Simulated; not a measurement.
Values are calculated unless marked as measured or tabulated.
Species: Sn V. Configuration: [Kr] 4d10.

Code: a radial shooting solver on a logarithmic mesh with Libxc functionals. Model: Dirac Kohn-Sham, PBE, spin-unpolarised, spherical densities, point nucleus; speed of light set to 1370.36 atomic units (10 times the physical value, a model run).

Energy parts (hartree):
| part | energy |
|---|---|
| total | -6022.97997 |
| kinetic | 6023.58622 |
| electron-nucleus | -14252.65958 |
| Hartree | 2365.71274 |
| exchange-correlation | -159.61934 |

Orbitals (lengths in bohr, moments of r in powers of bohr):
orbital  occ.  eigenvalue (hartree)  <1/r>      <r>  small-component weight
1s1/2       2             -1029.830  49.51  0.03041                3.26e-04
2s1/2       2             -153.2862  11.31   0.1314                6.80e-05
2p1/2       2             -143.4907  11.32   0.1120                6.83e-05
2p3/2       4             -143.4126  11.31   0.1121                6.82e-05
3s1/2       2             -30.72554  4.079   0.3524                1.96e-05
3p1/2       2             -26.68753  4.001   0.3434                1.91e-05
3p3/2       4             -26.67337  3.999   0.3435                1.91e-05
3d3/2       4             -19.18898  3.858   0.3146                1.80e-05
3d5/2       6             -19.18578  3.857   0.3146                1.80e-05
4s1/2       2              -6.09261  1.621   0.8476                5.26e-06
4p1/2       2              -4.74841  1.513   0.8960                4.68e-06
4p3/2       4              -4.74587  1.512   0.8963                4.68e-06
4d3/2       4              -2.51483  1.246    1.062                3.33e-06
4d5/2       6              -2.51443  1.246    1.062                3.33e-06

The highest occupied level is 4d5/2 at -68.421 eV. The density falls to 0.001 e/bohr^3 at r = 2.76 bohr.

Timing: the calculation behind this took 0.16 s (wall time) on one thread (processor not recorded).
